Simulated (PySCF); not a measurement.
Spinor energies of Hs⁶³⁺ (hassium, charge +63)

Start: [Kr] 4d9; 4d3/2 filled at m_j = -3/2, -1/2, +1/2, +3/2; 4d5/2 filled at m_j = -3/2, -1/2, +1/2, +3/2, +5/2. Calculated with PySCF 2.14 in an even-tempered Gaussian basis (15 s from 12 bohr⁻², ratio 2.8; 14 p from 15 bohr⁻², ratio 2.8; 9 d from 15 bohr⁻², ratio 2.8; 3 f from 63 bohr⁻², ratio 3): generalised Hartree-Fock with the X2C-1e Hamiltonian and a Gaussian nucleus; one run each with spin-orbit coupling (SO) switched off, then screened by Boettger's factors.

```json
{"spinor shell": "1s1/2", "electrons": "2", "ε, spin-free (eV)": "-177956.8", "ε, screened SO (eV)": "-177719.2", "weight of nominal j (screened SO)": "1.000", "rms radius, screened SO (bohr)": "0.0116"}
{"spinor shell": "2s1/2", "electrons": "2", "ε, spin-free (eV)": "-38660.3", "ε, screened SO (eV)": "-38583.4", "weight of nominal j (screened SO)": "1.000", "rms radius, screened SO (bohr)": "0.0476"}
{"spinor shell": "2p1/2", "electrons": "2", "ε, spin-free (eV)": "-30780.8", "ε, screened SO (eV)": "-37537.5", "weight of nominal j (screened SO)": "1.000", "rms radius, screened SO (bohr)": "0.0390"}
{"spinor shell": "2p3/2", "electrons": "4", "ε, spin-free (eV)": "-30780.8", "ε, screened SO (eV)": "-28733.0", "weight of nominal j (screened SO)": "1.000", "rms radius, screened SO (bohr)": "0.0509"}
{"spinor shell": "3s1/2", "electrons": "2", "ε, spin-free (eV)": "-12932.0", "ε, screened SO (eV)": "-12906.3", "weight of nominal j (screened SO)": "1.000", "rms radius, screened SO (bohr)": "0.122"}
{"spinor shell": "3p1/2", "electrons": "2", "ε, spin-free (eV)": "-10777.0", "ε, screened SO (eV)": "-12427.4", "weight of nominal j (screened SO)": "1.000", "rms radius, screened SO (bohr)": "0.114"}
{"spinor shell": "3p3/2", "electrons": "4", "ε, spin-free (eV)": "-10777.0", "ε, screened SO (eV)": "-10250.4", "weight of nominal j (screened SO)": "1.000", "rms radius, screened SO (bohr)": "0.137"}
{"spinor shell": "3d3/2", "electrons": "4", "ε, spin-free (eV)": "-9322.7", "ε, screened SO (eV)": "-9552.1", "weight of nominal j (screened SO)": "1.000", "rms radius, screened SO (bohr)": "0.117"}
{"spinor shell": "3d5/2", "electrons": "6", "ε, spin-free (eV)": "-9322.7", "ε, screened SO (eV)": "-9156.3", "weight of nominal j (screened SO)": "1.000", "rms radius, screened SO (bohr)": "0.123"}
{"spinor shell": "4s1/2", "electrons": "2", "ε, spin-free (eV)": "-5821.8", "ε, screened SO (eV)": "-5812.8", "weight of nominal j (screened SO)": "1.000", "rms radius, screened SO (bohr)": "0.253"}
{"spinor shell": "4p1/2", "electrons": "2", "ε, spin-free (eV)": "-5050.6", "ε, screened SO (eV)": "-5602.3", "weight of nominal j (screened SO)": "1.000", "rms radius, screened SO (bohr)": "0.248"}
{"spinor shell": "4p3/2", "electrons": "4", "ε, spin-free (eV)": "-5050.6", "ε, screened SO (eV)": "-4871.1", "weight of nominal j (screened SO)": "1.000", "rms radius, screened SO (bohr)": "0.288"}
{"spinor shell": "4d3/2", "electrons": "4", "ε, spin-free (eV)": "-4484.8", "ε, screened SO (eV)": "-4561.6", "weight of nominal j (screened SO)": "1.000", "rms radius, screened SO (bohr)": "0.270"}
{"spinor shell": "4d5/2", "electrons": "5", "ε, spin-free (eV)": "-4484.8", "ε, screened SO (eV)": "-4428.4", "weight of nominal j (screened SO)": "1.000", "rms radius, screened SO (bohr)": "0.279"}
```

```csv
quantity,spin-free,screened SO
E (hartree),-39335.15242,-39613.20480
M_J,5/2,5/2
⟨J²⟩,8.750,8.750
⟨L²⟩,6.000,6.522
⟨S²⟩,0.750,1.273
```

Each row is a mean over spinors that exchange with the open shell spreads, by up to 22.757 eV (4p3/2).

Breit and QED terms are absent; they matter most for the inner s and p1/2 levels.

Densities and radii are taken from the X2C orbitals without a picture-change correction, which distorts them close to the nucleus.

Without spin-orbit coupling the j labels of p, d and f shells carry no meaning; the spin-free column gives the mean over the occupied spinors of each nl shell.
